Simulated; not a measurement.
Steps of a relaxation of `C=[C](N)[AlH2]` with RKS PBE0-D4/def2-TZVP.

```sh
$ dft run in.yaml --threads 2 --pin off --events-out ev --progress --plain --max-ram 4352MiB
```

```yaml
crystal:
  periodic: [false, false, false]
  atoms:
    - {symbol: C, position_ang: [-1.274682, -0.181696, -0.632145]}
    - {symbol: C, position_ang: [-0.017825, -0.252013, -0.090649]}
    - {symbol: N, position_ang: [0.806810, -1.354825, -0.211799]}
    - {symbol: Al, position_ang: [0.472212, 1.343747, 0.939902]}
    - {symbol: H, position_ang: [-1.705415, -0.991983, -1.251410]}
    - {symbol: H, position_ang: [-1.913146, 0.695870, -0.451863]}
    - {symbol: H, position_ang: [1.804475, -1.233697, -0.045322]}
    - {symbol: H, position_ang: [0.584516, -2.060885, -0.918738]}
    - {symbol: H, position_ang: [1.949437, 1.488006, 1.557386]}
    - {symbol: H, position_ang: [-0.623080, 2.496275, 1.107537]}
basis:
  gaussian: {orbitals: def2-TZVP}
hamiltonian: {xc: pbe0, dispersion: d4}
relax: {f_tol: 0.005, max_steps: 150}
```

Positions (Å) and forces (eV/Å) along the path, 8 of 8 steps:

```xyz
10
step=1 energy=-10251.7649 eV
C    -1.275   -0.182   -0.632    0.542   -0.092    0.208
C    -0.018   -0.252   -0.091   -0.788    0.107   -0.303
N     0.807   -1.355   -0.212    0.261   -0.187   -0.280
Al    0.472    1.344    0.940   -0.023   -0.020   -0.042
H    -1.705   -0.992   -1.251    0.216    0.422    0.321
H    -1.913    0.696   -0.452    0.364   -0.467   -0.092
H     1.804   -1.234   -0.045   -0.652   -0.053   -0.134
H     0.585   -2.061   -0.919    0.131    0.478    0.425
H     1.949    1.488    1.557   -0.187   -0.031   -0.080
H    -0.623    2.496    1.108    0.136   -0.156   -0.022
10
step=2 energy=-10251.8035 eV
C    -1.260   -0.183   -0.625    0.131   -0.019    0.055
C    -0.021   -0.249   -0.085   -0.229    0.098   -0.086
N     0.797   -1.351   -0.207    0.122   -0.113   -0.063
Al    0.467    1.341    0.934   -0.009   -0.057   -0.025
H    -1.686   -0.986   -1.234    0.051    0.120    0.080
H    -1.888    0.688   -0.456    0.072   -0.130   -0.026
H     1.786   -1.227   -0.055   -0.152   -0.012   -0.023
H     0.576   -2.040   -0.916    0.017    0.126    0.102
H     1.933    1.476    1.546   -0.020    0.005   -0.008
H    -0.622    2.480    1.102    0.017   -0.017   -0.005
10
step=3 energy=-10251.8057 eV
C    -1.255   -0.182   -0.625    0.012    0.002    0.008
C    -0.021   -0.247   -0.087   -0.032    0.028    0.033
N     0.794   -1.351   -0.205    0.039   -0.035   -0.004
Al    0.467    1.338    0.933    0.001   -0.005   -0.006
H    -1.677   -0.980   -1.236   -0.009   -0.007    0.000
H    -1.888    0.679   -0.449   -0.004    0.010   -0.021
H     1.779   -1.229   -0.054    0.011    0.006   -0.002
H     0.573   -2.033   -0.915   -0.014    0.000   -0.011
H     1.931    1.479    1.543    0.002   -0.001    0.000
H    -0.620    2.476    1.097   -0.005    0.002    0.002
10
step=4 energy=-10251.8058 eV
C    -1.256   -0.183   -0.626    0.006    0.006    0.007
C    -0.022   -0.246   -0.086   -0.031    0.018    0.022
N     0.794   -1.351   -0.204    0.036   -0.031   -0.002
Al    0.467    1.338    0.934    0.002    0.001   -0.001
H    -1.676   -0.983   -1.236   -0.009   -0.007   -0.001
H    -1.890    0.677   -0.453    0.000    0.009   -0.016
H     1.779   -1.227   -0.055    0.010    0.007    0.000
H     0.572   -2.032   -0.914   -0.012    0.001   -0.008
H     1.932    1.477    1.542    0.004   -0.001    0.000
H    -0.617    2.479    1.101   -0.005   -0.003   -0.001
10
step=5 energy=-10251.8058 eV
C    -1.256   -0.184   -0.624    0.001    0.004   -0.003
C    -0.024   -0.247   -0.082    0.014    0.009   -0.010
N     0.794   -1.351   -0.203   -0.001   -0.020    0.017
Al    0.468    1.337    0.936   -0.004    0.001   -0.006
H    -1.677   -0.985   -1.231   -0.004   -0.006   -0.009
H    -1.886    0.682   -0.463   -0.009    0.001    0.012
H     1.779   -1.225   -0.057    0.008    0.006    0.003
H     0.572   -2.029   -0.915   -0.007   -0.003   -0.010
H     1.934    1.475    1.540   -0.001    0.003    0.003
H    -0.621    2.474    1.102    0.003    0.005    0.004
10
step=6 energy=-10251.8059 eV
C    -1.256   -0.184   -0.625    0.002   -0.001    0.002
C    -0.023   -0.247   -0.083    0.002    0.003   -0.004
N     0.794   -1.352   -0.202    0.001   -0.010    0.007
Al    0.468    1.338    0.934   -0.001    0.000    0.001
H    -1.677   -0.985   -1.233   -0.001    0.000   -0.002
H    -1.888    0.680   -0.460    0.000    0.000    0.001
H     1.780   -1.226   -0.057    0.001    0.004   -0.001
H     0.572   -2.030   -0.915   -0.003    0.002   -0.003
H     1.933    1.476    1.541    0.000    0.001    0.000
H    -0.619    2.477    1.103    0.000    0.000   -0.001
10
step=7 energy=-10251.8059 eV rejected
C    -1.256   -0.184   -0.625   -0.001    0.004   -0.001
C    -0.024   -0.247   -0.083   -0.011    0.000    0.001
N     0.793   -1.354   -0.199    0.020    0.010    0.009
Al    0.468    1.337    0.935    0.000    0.003    0.001
H    -1.677   -0.984   -1.234   -0.001   -0.001    0.000
H    -1.888    0.680   -0.460    0.000   -0.001   -0.001
H     1.779   -1.222   -0.056   -0.008   -0.015   -0.007
H     0.573   -2.029   -0.916    0.001   -0.001   -0.003
H     1.934    1.475    1.539    0.000    0.001    0.000
H    -0.619    2.476    1.104    0.000    0.000    0.000
10
step=8 energy=-10251.8059 eV
C    -1.256   -0.184   -0.625    0.001    0.000    0.000
C    -0.023   -0.247   -0.083    0.000   -0.001    0.000
N     0.794   -1.353   -0.201    0.000    0.001    0.005
Al    0.468    1.338    0.935    0.000    0.000    0.001
H    -1.677   -0.984   -1.233    0.000    0.000    0.000
H    -1.888    0.680   -0.460    0.000    0.000    0.000
H     1.779   -1.225   -0.057    0.000   -0.001   -0.002
H     0.572   -2.029   -0.916    0.000    0.001   -0.002
H     1.933    1.477    1.541    0.000    0.001    0.000
H    -0.619    2.477    1.103   -0.001    0.000    0.000
```

It took 33 s on 2 threads of an Arm Neoverse V1 on a shared host, with 0.35 GiB of host memory at the peak.
